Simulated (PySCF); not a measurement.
These are PySCF with PBE-D3(BJ)/def2-TZVP // B3LYP-D3(BJ)/def2-TZVP values and carry that method's errors. All species are isolated molecules in the gas phase. One relaxed conformer stands for a flexible species; it need not be the lowest. Delta-SCF ions had no search for a lower state. Excitations are Tamm–Dancoff values on a coarser integration grid. The basis has no diffuse functions, so Rydberg states are missing or too high.

Reference species (SMILES): `C=CBN` (C–C–B–N torsion 180°) (neutral, multiplicity 1).

```json
{
  "brightest of the four lowest singlets (TDA)": "6.30 eV",
  "vertical ionisation energy (Delta-SCF)": "9.49 eV"
}
```

Changed species: `B(NC)=C`.

Problem. Predict the effect on the brightest of the four lowest singlets (TDA) and vertical ionisation energy (Delta-SCF).

Solution. the brightest of the four lowest singlets (TDA) falls by 0.21 eV, to 6.09 eV; the vertical ionisation energy (Delta-SCF) decreases by 1.33 eV, to 8.16 eV.
